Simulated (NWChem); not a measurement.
```json
[
 {"": "A", "SMILES": "N[Se][SiH3]", "formula": "SiNH5Se", "geometry optimised at": "PBE0/def2-SVP"},
 {"": "B", "SMILES": "S[SiH2]S", "formula": "SiH4S2", "geometry optimised at": "B3LYP/6-31G* (spherical d)"},
 {"": "C", "SMILES": "[Be]([F])[SiH3]", "formula": "BeSiH3F", "geometry optimised at": "PBE0/def2-SVP"},
 {"": "D", "SMILES": "[F][AlH2]", "formula": "AlH2F", "geometry optimised at": "PBE-D3(BJ)/def2-SVP"}
]
```

Q: Rank by vertical ionisation energy (ΔSCF), lowest first, as NWChem gives it at PBE/def2-TZVP. Flexible species stand in one conformer each, which need not be the lowest.

A: A (8.82 eV), B (9.16 eV), C (10.65 eV), D (11.11 eV)
